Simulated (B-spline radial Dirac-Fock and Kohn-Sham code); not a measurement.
## Electron momentum distribution of Fr²⁺: Compton profiles

System: the Fr²⁺ ion, configuration [Xe] 4f14 5d10 6s2 6p5.

The run's input, task.json:

```json
{"items": [{
  "Z": 87,
  "q": 2,
  "cfg": [[1, 0, 2], [2, 0, 2], [2, 1, 6], [3, 0, 2], [3, 1, 6], [3, 2, 10], [4, 0, 2], [4, 1, 6], [4, 2, 10], [4, 3, 14], [5, 0, 2], [5, 1, 6], [5, 2, 10], [6, 0, 2], [6, 1, 5]],
  "A": 223,
  "rrms": 5.6951,
  "do": ["scatter"],
  "s": [0.0, 0.05, 0.1, 0.15, 0.2, 0.25, 0.3, 0.35, 0.4, 0.45, 0.5, 0.6, 0.7, 0.8, 0.9, 1.0, 1.1, 1.2, 1.4, 1.6, 1.8, 2.0, 2.5, 3.0, 3.5, 4.0, 5.0, 6.0],
  "pz": [0, 0.1, 0.2, 0.3, 0.4, 0.5, 0.6, 0.8, 1.0, 1.2, 1.4, 1.6, 1.8, 2.0, 2.5, 3.0, 4.0, 5.0, 7.0, 10.0, 15.0, 20.0, 30.0, 40.0, 60.0, 100.0],
  "hv_scatter": [2000, 5000, 8047.8, 17479.3, 20000, 200000, 500000, 1000000]
}]}
```

Command: `python xray_run.py task.json out`

Calculated with a radial atomic solver, using the impulse approximation on configuration-average Dirac-Fock orbitals. pz is in atomic units of momentum; subshell profiles are per electron, for a selection of subshells; open shells are spread over both j values by their weights.

```tsv
pz	J total	J 3s1/2	J 4f5/2	J 5p1/2	J 6p3/2
0.5	9.356	0.0630	0.0530	0.180	0.455
0.6	8.933	0.0629	0.0530	0.180	0.404
0.8	8.018	0.0626	0.0530	0.177	0.282
1	7.196	0.0621	0.0530	0.173	0.168
1.2	6.571	0.0616	0.0530	0.166	0.0887
1.4	6.120	0.0610	0.0530	0.157	0.0457
1.6	5.770	0.0602	0.0530	0.145	0.0276
1.8	5.457	0.0594	0.0530	0.131	0.0223
2	5.148	0.0586	0.0529	0.116	0.0216
2.5	4.370	0.0560	0.0528	0.0786	0.0194
3	3.689	0.0531	0.0526	0.0475	0.0126
4	2.845	0.0464	0.0511	0.0166	0.00322
5	2.406	0.0390	0.0479	0.0116	0.00175
7	1.725	0.0250	0.0368	0.00910	0.00124
10	0.9985	0.0110	0.0193	0.00202	0.000225
15	0.4923	0.00495	0.00496	0.00104	0.000141
20	0.2797	0.00469	0.00120	0.000477	4.52e-05
30	0.1109	0.00185	8.52e-05	6.68e-05	1.08e-05
40	0.05268	0.000392	8.79e-06	5.96e-05	8.62e-06
60	0.01713	0.000153	< 1e-6	2.35e-05	2.18e-06
100	0.003885	7.39e-05	< 1e-6	2.66e-06	< 1e-6
```

Problem. What is the peak value J(0), and which subshell contributes most to it?

Solution. J(0) = 10.33. The 6p3/2 subshell gives the largest part, 17 %.

Mean momentum ⟨p⟩ by subshell (a.u.): 1s1/2 100, 2s1/2 35.7, 2p1/2 46.6, 2p3/2 38.7, 3s1/2 17.9, 3p1/2 21.3, 3p3/2 18.9, 3d3/2 22.7, 3d5/2 22.0, 4s1/2 9.44, 4p1/2 10.6, 4p3/2 9.64, 4d3/2 10.8, 4d5/2 10.5, 4f5/2 11.3, 4f7/2 11.1, 5s1/2 4.46, 5p1/2 4.76, 5p3/2 4.31, 5d3/2 4.24, 5d5/2 4.09, 6s1/2 1.75, 6p1/2 1.76, 6p3/2 1.56.
